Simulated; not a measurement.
`CCB(Cl)Br` and `CCB(Cl)Cl` differ in one atom or group.

PBE0-D4/def2-TZVP geometries, multiplicity 1. Each molecule was computed in one conformer, which needn't be the lowest.

Scalar relativity is left out up to krypton.

```csv
property,`CCB(Cl)Br`
LUMO energy (B3LYP/def2-TZVPP) / eV,-1.51
"ideal-gas entropy at 298 K and 1 bar (rigid rotor, harmonic PBE0-D4/def2-TZVP) / J/(mol·K)",357
size of the dipole moment (B3LYP/def2-TZVPP) / D,1.49
HOMO–LUMO gap (B3LYP/def2-TZVPP) / eV,6.55
size of the dipole moment (ωB97M-V/def2-TZVPP) / D,1.52
HOMO energy (PBE0/def2-TZVPP) / eV,-8.33
```

(1) Give the same properties after the change, and the shifts. (An estimate is asked.)

Results:

(1) The calculation gave: 
```json
{"property": "LUMO energy (B3LYP/def2-TZVPP) / eV", "`CCB(Cl)Cl`": "-1.36", "shift": "0.15"}
{"property": "ideal-gas entropy at 298 K and 1 bar (rigid rotor, harmonic PBE0-D4/def2-TZVP) / J/(mol·K)", "`CCB(Cl)Cl`": "345", "shift": "-12"}
{"property": "size of the dipole moment (B3LYP/def2-TZVPP) / D", "`CCB(Cl)Cl`": "1.45", "shift": "-0.04"}
{"property": "HOMO–LUMO gap (B3LYP/def2-TZVPP) / eV", "`CCB(Cl)Cl`": "7.26", "shift": "0.71"}
{"property": "size of the dipole moment (ωB97M-V/def2-TZVPP) / D", "`CCB(Cl)Cl`": "1.45", "shift": "-0.07"}
{"property": "HOMO energy (PBE0/def2-TZVPP) / eV", "`CCB(Cl)Cl`": "-8.87", "shift": "-0.54"}
```

With PBE0 the HOMO falls by 0.54 eV and the LUMO rises by 0.17 eV, so the gap widens by about 0.71 eV. PBE moves the HOMO by -0.44 eV and ωB97M-V by -0.58 eV. Dipoles are sizes alone; their direction can turn. Modes under 60 cm⁻¹, often nearly free rotors, make the harmonic entropy too high.

B3LYP here is the variant with VWN-RPA as its local correlation; programs differ in this.

Spin–orbit coupling is left out; it splits and shifts lone-pair levels of the heavy atoms by tenths of an eV.

Positive LUMOs are unbound, so they and the gaps depend on the basis.

Wall times of runs on species here (10 atoms): PBE0-D4/def2-TZVPP single point (2 runs), 3.2 to 4 s each; B97M-V/def2-TZVPP single point (2 runs), 8.5 to 11 s each; wB97M-V/def2-TZVPP single point (2 runs), 12 to 13 s each; PBE0-D4/def2-TZVP relaxation (2 runs), 32 to 33 s each; PBE0-D4/def2-TZVP vibrational analysis (2 runs), 2.4 to 2.9 min each. They ran on 4 threads of Arm Neoverse V1 (where recorded). Some hosts were shared, and the program was a development build.
